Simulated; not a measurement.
Isolated molecules relaxed with PBE0-D4/def2-TZVP; ΔE leaves out vibrations. CBS: MP2 limit from def2 TZ/QZ plus the TZ coupled-cluster correction, frozen cores. This one scheme is used for every species. DFT in def2-TZVPP. B3LYP here is the variant with VWN-RPA as its local correlation; programs differ in this. For Se outer-core shells are correlated without core-valence functions, which leaves a few kJ/mol of doubt a bond. Scalar relativity is left out up to krypton. Each species was taken in one conformer, which may not be the lowest.

Reaction (redistribution): `O[Si]1([SeH])CN1` + `ClB(Cl)Cl` → `ClB(Cl)[SeH]` + `O[Si]1(Cl)CN1`

```
             level  ΔE (kcal/mol)  difference from CCSD(T)/CBS
         r2SCAN-D4           -5.7                          0.5
           ωB97X-V           -5.4                          0.8
           ωB97M-V           -5.3                          0.9
            r2SCAN           -5.7                          0.5
             B3LYP           -5.5                          0.7
   CCSD/def2-TZVPP           -5.8                          0.4
     HF/def2-QZVPP           -6.3                         -0.1
    MP2/def2-QZVPP           -6.2                          0.0
SCS-MP2/def2-QZVPP           -6.3                         -0.1
    CCSD/CBS(def2)           -6.3                         -0.1
       CCSD(T)/CBS           -6.2                            0
```

Largest T1 diagnostic among the species: 0.011.

CCSD(T)/CBS has its own doubt, a few kJ/mol and more with outer-core shells, so smaller differences from it don't rank the levels.

Wall-clock times of runs on species here (4 to 10 atoms): PBE0-D4/def2-TZVPP single point (4 runs), 2 to 4.2 s each; wB97X-V/def2-TZVPP single point (4 runs), 3.9 to 10 s each; PBE0-D4/def2-TZVP relaxation (4 runs), 6.5 to 78 s each; CCSD(T)/def2-TZVPP single point (4 runs), 6.5 s to 4.5 min each. They ran on 2 to 4 threads of Arm Neoverse V1 or Arm Neoverse V2 (where recorded). Some hosts were shared with other jobs. The program was a development build.
